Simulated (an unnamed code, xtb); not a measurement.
## Relative energy of two structures of C3H9GaO

Structure X: a singlet given by its coordinates. Structure Y: `[CH3][GaH][C@@H](C)O`, a singlet. Both are isolated molecules in the gas phase, relaxed with r2SCAN-D4/def2-SVP; the shapes shown needn't be the lowest conformers.

X (Å):

```csv
atom,x (Å),y (Å),z (Å)
C,-2.0772,1.4068,2.3122
C,-0.3554,0.0643,-0.3458
C,0.9174,-0.4230,-0.9866
Ga,-0.6287,0.2943,1.5961
O,-1.3378,-1.0350,-0.1617
H,-1.6589,2.2468,2.8919
H,-2.7016,1.8280,1.5096
H,-2.7205,0.8292,2.9947
H,0.1941,-0.7265,2.4680
H,-0.8715,0.7961,-0.9860
H,0.7285,-0.8990,-1.9671
H,1.4472,-1.1508,-0.3469
H,1.6061,0.4212,-1.1499
H,-0.8303,-1.8490,-0.0197
```

Close contacts (Å): C1–Ga4 1.96, C2–C3 1.51, C2–Ga4 1.97, C2–O5 1.49, Ga4–O5 2.32, C1–H6 1.10, C1–H7 1.10, C1–H8 1.10, C2–H10 1.10, C3–H11 1.11, C3–H12 1.10, C3–H13 1.10, Ga4–H9 1.57, O5–H14 0.97.

Y (Å):

| atom | x (Å) | y (Å) | z (Å) |
| --- | --- | --- | --- |
| C | 0.6689 | -1.9949 | -0.9443 |
| C | -0.4613 | 1.0141 | 0.2401 |
| C | -0.5230 | 0.5843 | 1.7050 |
| Ga | 0.8672 | -0.0409 | -0.8028 |
| O | -0.1233 | 2.3903 | 0.1089 |
| H | 0.6859 | -2.3098 | -2.0012 |
| H | 1.5278 | -2.4919 | -0.4606 |
| H | -0.2534 | -2.3780 | -0.4812 |
| H | 2.0774 | 0.6816 | -1.4916 |
| H | -1.4580 | 0.8082 | -0.2170 |
| H | -0.7961 | -0.4795 | 1.8073 |
| H | -1.2821 | 1.1691 | 2.2604 |
| H | 0.4418 | 0.7441 | 2.2150 |
| H | -0.7813 | 2.9041 | 0.6002 |

**Question.** Which of the two would you expect CCSD(T)/def2-SVP + ΔMP2/def2-TZVPP electronic energies to favour?

**Answer.** Too close to call at this level: CCSD(T)/def2-SVP + ΔMP2/def2-TZVPP gives E(Y) − E(X) = +1.33 kcal/mol.

The same difference at several levels:

| level | geometry | E(Y) − E(X) (kcal/mol) | departure from the last row (kcal/mol) | job, with rough time for the two |
| --- | --- | --- | --- | --- |
| r2SCAN-D4/def2-SVP | r2SCAN-D4/def2-SVP | +2.87 | +1.53 | optimisation, 3.3 min |
| HF/def2-SVP | r2SCAN-D4/def2-SVP | −1.91 | −3.24 | part of the CCSD(T) run |
| MP2/def2-SVP | r2SCAN-D4/def2-SVP | +1.47 | +0.14 | part of the CCSD(T) run |
| CCSD(T)/def2-SVP | r2SCAN-D4/def2-SVP | +1.64 | +0.31 | single point |
| CCSD(T)/def2-SVP + ΔMP2/def2-TZVPP | r2SCAN-D4/def2-SVP | +1.33 |  | single point, 2.8 min |

HF/def2-SVP puts the two in the other order. The largest departure from CCSD(T)/def2-SVP + ΔMP2/def2-TZVPP is that of HF/def2-SVP, 3.24 kcal/mol. Levels run at GFN2-xTB geometries aren't shown. The last row adds to CCSD(T) the change of the MP2 difference between the two basis sets, here −0.31 kcal/mol.

With thermal terms from frequencies at re-optimised GFN2-xTB minima (ideal gas, soft modes damped towards free rotors, one conformer each, 298.15 K, 1 atm): the zero-point term adds −0.01 kcal/mol; ΔH is +1.40 and ΔG +1.17 kcal/mol.

The correlated steps freeze 13 core orbitals; the filled d shell of Ga is correlated, in a basis made for valence electrons. Mirror images aren't counted in ΔG. Codes used: unnamed code, xtb 6.7.1; the last row on 2 threads of Intel(R) Xeon(R) Processor @ 2.50GHz (Skylake/Cascade Lake) on a shared host.

Wall time of the runs with 14 atoms in the input: unnamed code (9 runs), 1 s to 3.7 min each. They ran on 2 threads of Intel Xeon at 2.5 GHz (Skylake/Cascade Lake). The machines were shared, and the unnamed code was a development build.
